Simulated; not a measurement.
All-electron atom: Es+ in [Rn] 5f9 7s1 7p2 (not the ground configuration). Calculated with a radial shooting solver on a logarithmic mesh with Libxc functionals: scalar-relativistic Kohn-Sham, PBE, spin-polarised, spherical densities, finite nucleus; open shells are filled with parallel spins first (spin-orbit coupling, left out, can overturn this in heavy ions); Fermi nuclear charge, rms radius 5.85 fm (estimated from 0.836 A^(1/3) + 0.57 fm). Some entries of the table are withheld. Estimate them.

orbital,occ.,eigenvalue (eV),<1/r> (bohr^-1)
1s up,1,-139010.6,140.8
1s down,1,-139010.6,140.8
2s up,1,-26771.89,33.25
2s down,1,-26771.85,33.25
2p up,3,-21626.89,26.56
2p down,3,-21626.85,26.56
3s up,1,-6933.224,12.16
3s down,1,-6932.473,12.16
3p up,3,-5528.665,10.31
3p down,3,-5527.866,10.31
3d up,5,-4443.493,9.473
3d down,5,-4442.859,9.474
4s up,1,-1856.863,5.332
4s down,1,-1856.378,5.331
4p up,3,-1399.298,4.594
4p down,3,-1398.893,4.593
4d up,5,-986.0099,4.144
4d down,5,-985.5549,4.144
4f up,7,-565.5453,3.806
4f down,7,-564.8225,3.806
5s up,1,-443.7351,2.460
5s down,1,-441.4714,2.466
5p up,3,-297.6119,2.095
5p down,3,-294.7365,2.101
5d up,5,-156.7229,1.763
5d down,5,-153.3878,1.768
6s up,1,-79.7994,1.068
6s down,1,-76.8526,1.059
6p up,3,-43.8219,(1)
6p down,3,-41.6014,(2)
5f up,7,-27.6720,1.248
5f down,2,-24.3634,1.238
7s up,1,-14.7901,(3)
7s down,0,-12.8244,(4)
7p up,2,-8.6453,0.3091

Answer. 
(1) 6p up <1/r> (bohr^-1): 0.8422
(2) 6p down <1/r> (bohr^-1): 0.8320
(3) 7s up <1/r> (bohr^-1): 0.4052
(4) 7s down <1/r> (bohr^-1): 0.4154

The run behind this took 0.48 s on one thread (processor not recorded).
